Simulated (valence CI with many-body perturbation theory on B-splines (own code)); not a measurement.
Forbidden lines of Ds LX

Computed by configuration interaction combined with many-body perturbation theory (CI+MBPT): five valence electrons over a frozen Dirac-Fock core [Kr] 4d10, radial functions for each j: 7 s, 7 p, 7 d, 7 f, 4 g, 2 h, with the one-electron correlation potential Σ1 (screened to all orders), the two-electron term Σ2, the three-electron term Σ3, Breit, model QED; selected single and double excitations, second order for the rest (own B-spline code, finite nucleus).

The last digits are not significant, and no measured levels were compared; by estimate large intervals hold to a few tenths of a per cent, small ones and those within an open d or f shell to about a per cent. Among the levels kept, up to 460 cm⁻¹ of a level comes from second order outside the variational space, and about a tenth of that is noise between levels of different J, which matters for small intervals. Only levels of the ground parity were solved; by the run's estimate the other parity begins above the list, which can be wrong where configurations are misplaced. The start configuration was taken from a lighter ion of the sequence.

Lines 51 to 100 of 120 in falling wavelength, among levels below 756550 cm⁻¹, chosen from the decays that carry over 1 % of a level's rate. Wavelengths and rates use the calculated energies. Electric multipoles are in the length gauge, E1 and E2 with the static RPA response of the core. Weak lines are less certain than strong ones. Lines between different terms over intervals too small for the method are left out, as are lines whose strength nearly cancels. Branching is blank where the lifetime is uncertain.

Levels are named by their leading jj configuration (3d3/2^4 stands for four electrons in 3d with j = 3/2), which in mixed levels can hold well under half, so a name can repeat and another be missing. Letters in brackets count levels of one name in rising energy.

```csv
λ vac (Å),Upper,Lower,Type,A (s⁻¹),Branch %
383.0,(4f5/2^3 4f7/2^2) J=11/2 [a],(4f5/2^4 4f7/2) J=11/2 [a],M1,2.43e+05,35.7
382.6,(4f5/2^3 4f7/2^2) J=11/2 [b],(4f5/2^4 4f7/2) J=9/2 [b],M1,1.54e+04,
381.5,(4f5/2^4 4f7/2) J=7/2 [c],(4f5/2^4 4f7/2) J=5/2 [a],M1,2.44e+03,7.2
381.4,(4f5/2^3 4f7/2^2) J=13/2 [a],(4f5/2^4 4f7/2) J=13/2,M1,3.73e+05,62.6
375.4,(4f5/2^3 4f7/2^2) J=7/2 [b],(4f5/2^4 4f7/2) J=7/2 [b],M1,7.96e+04,16.2
372.1,(4f5/2^3 4f7/2^2) J=13/2 [a],(4f5/2^4 4f7/2) J=11/2 [a],M1,2.06e+05,34.6
371.2,(4f5/2^3 4f7/2^2) J=5/2 [c],(4f5/2^4 4f7/2) J=5/2 [b],M1,5.22e+04,19.4
371.0,(4f5/2^3 4f7/2^2) J=9/2 [b],(4f5/2^4 4f7/2) J=7/2 [b],M1,1.12e+05,20.9
365.6,(4f5/2^4 4f7/2) J=7/2 [a],(4f5/2^5) J=5/2,M1,7.37e+05,100.0
364.9,(4f5/2^3 4f7/2^2) J=11/2 [a],(4f5/2^4 4f7/2) J=9/2 [a],M1,4.03e+05,59.1
362.4,(4f5/2^4 4f7/2) J=7/2 [c],(4f5/2^4 4f7/2) J=7/2 [a],M1,1.53e+03,4.5
357.6,(4f5/2^3 4f7/2^2) J=9/2 [d],(4f5/2^4 4f7/2) J=9/2 [b],M1,2.22e+04,4.0
357.3,(4f5/2^3 4f7/2^2) J=15/2 [a],(4f5/2^4 4f7/2) J=15/2,M1,5.77e+05,88.7
356.7,(4f5/2^3 4f7/2^2) J=11/2 [c],(4f5/2^4 4f7/2) J=9/2 [b],M1,1.53e+05,28.5
353.9,(4f5/2^3 4f7/2^2) J=9/2 [c],(4f5/2^4 4f7/2) J=7/2 [b],M1,2.25e+05,61.3
348.1,(4f5/2^4 4f7/2) J=5/2 [a],(4f5/2^5) J=5/2,M1,6.31e+05,100.0
345.3,(4f5/2^3 4f7/2^2) J=3/2 [a],(4f5/2^4 4f7/2) J=1/2,M1,5.32e+05,57.1
342.2,(4f5/2^3 4f7/2^2) J=1/2,(4f5/2^4 4f7/2) J=1/2,M1,1.46e+05,15.0
339.2,(4f5/2^3 4f7/2^2) J=13/2 [a],(4f5/2^4 4f7/2) J=15/2,M1,7.03e+03,1.2
337.9,(4f5/2^4 4f7/2) J=3/2 [a],(4f5/2^5) J=5/2,M1,3.84e+05,100.0
337.2,(4f5/2^3 4f7/2^2) J=5/2 [a],(4f5/2^4 4f7/2) J=3/2 [a],M1,4.06e+05,28.8
336.7,(4f5/2^3 4f7/2^2) J=17/2 [a],(4f5/2^4 4f7/2) J=15/2,M1,4.56e+05,100.0
335.7,(4f5/2^3 4f7/2^2) J=15/2 [b],(4f5/2^4 4f7/2) J=13/2,M1,3.03e+05,99.8
327.7,(4f5/2^3 4f7/2^2) J=5/2 [a],(4f5/2^4 4f7/2) J=5/2 [a],M1,5.35e+05,38.0
327.4,(4f5/2^3 4f7/2^2) J=9/2 [d],(4f5/2^4 4f7/2) J=7/2 [b],M1,7.15e+04,12.8
327.4,(4f5/2^3 4f7/2^2) J=9/2 [a],(4f5/2^4 4f7/2) J=7/2 [a],M1,1.22e+06,92.0
325.4,(4f5/2^3 4f7/2^2) J=7/2 [b],(4f5/2^4 4f7/2) J=9/2 [a],M1,3.80e+05,77.1
324.1,(4f5/2^3 4f7/2^2) J=11/2 [b],(4f5/2^4 4f7/2) J=13/2,M1,3.39e+04,
323.7,(4f5/2^3 4f7/2^2) J=13/2 [b],(4f5/2^4 4f7/2) J=13/2,M1,7.61e+04,22.6
322.1,(4f5/2^3 4f7/2^2) J=9/2 [b],(4f5/2^4 4f7/2) J=9/2 [a],M1,2.18e+05,40.6
322.1,(4f5/2^3 4f7/2^2) J=3/2 [a],(4f5/2^4 4f7/2) J=3/2 [a],M1,3.11e+05,33.4
322.0,(4f5/2^3 4f7/2^2) J=9/2 [c],(4f5/2^4 4f7/2) J=11/2 [a],M1,9.66e+04,26.3
319.5,(4f5/2^3 4f7/2^2) J=5/2 [c],(4f5/2^4 4f7/2) J=7/2 [b],M1,8.05e+04,29.9
319.4,(4f5/2^3 4f7/2^2) J=1/2,(4f5/2^4 4f7/2) J=3/2 [a],M1,8.25e+05,85.0
317.8,(4f5/2^3 4f7/2^2) J=7/2 [a],(4f5/2^4 4f7/2) J=5/2 [a],M1,7.20e+05,65.3
317.3,(4f5/2^3 4f7/2^2) J=11/2 [b],(4f5/2^4 4f7/2) J=11/2 [a],M1,1.64e+05,
317.0,(4f5/2^3 4f7/2^2) J=13/2 [b],(4f5/2^4 4f7/2) J=11/2 [a],M1,1.77e+04,5.2
315.7,(4f5/2^4 4f7/2) J=1/2,(4f5/2^5) J=5/2,E2,8.53e+01,18.9
315.6,(4f5/2^3 4f7/2^2) J=13/2 [c],(4f5/2^4 4f7/2) J=13/2,M1,3.05e+03,1.5
313.5,(4f5/2^3 4f7/2^2) J=5/2 [a],(4f5/2^4 4f7/2) J=7/2 [a],M1,4.58e+05,32.5
313.4,(4f5/2^3 4f7/2^2) J=3/2 [a],(4f5/2^4 4f7/2) J=5/2 [a],M1,8.00e+04,8.6
309.2,(4f5/2^3 4f7/2^2) J=13/2 [c],(4f5/2^4 4f7/2) J=11/2 [a],M1,1.74e+05,84.7
309.1,(4f5/2^3 4f7/2^2) J=9/2 [c],(4f5/2^4 4f7/2) J=9/2 [a],M1,1.37e+04,3.7
304.8,(4f5/2^3 4f7/2^2) J=11/2 [b],(4f5/2^4 4f7/2) J=9/2 [a],M1,2.64e+04,
304.4,(4f5/2^3 4f7/2^2) J=7/2 [a],(4f5/2^4 4f7/2) J=7/2 [a],M1,2.69e+05,24.4
301.0,(4f5/2^3 4f7/2^2) J=19/2,(4f5/2^4 4f7/2) J=15/2,E2,2.17e+01,3.9
299.9,(4f5/2^3 4f7/2^2) J=9/2 [d],(4f5/2^4 4f7/2) J=11/2 [a],M1,2.35e+05,41.9
299.5,(4f5/2^4 4f7/2) J=9/2 [a],(4f5/2^5) J=5/2,E2,5.40e+01,1.4
299.3,(4f5/2^3 4f7/2^2) J=11/2 [c],(4f5/2^4 4f7/2) J=11/2 [a],M1,4.25e+04,8.0
298.7,(4f5/2^3 4f7/2^2) J=5/2 [b],(4f5/2^4 4f7/2) J=3/2 [a],M1,2.01e+05,22.8
```

The run behind this needed 7.6 min of wall time on one thread of Arm Neoverse V1. The host was shared with other jobs, which can slow a run.
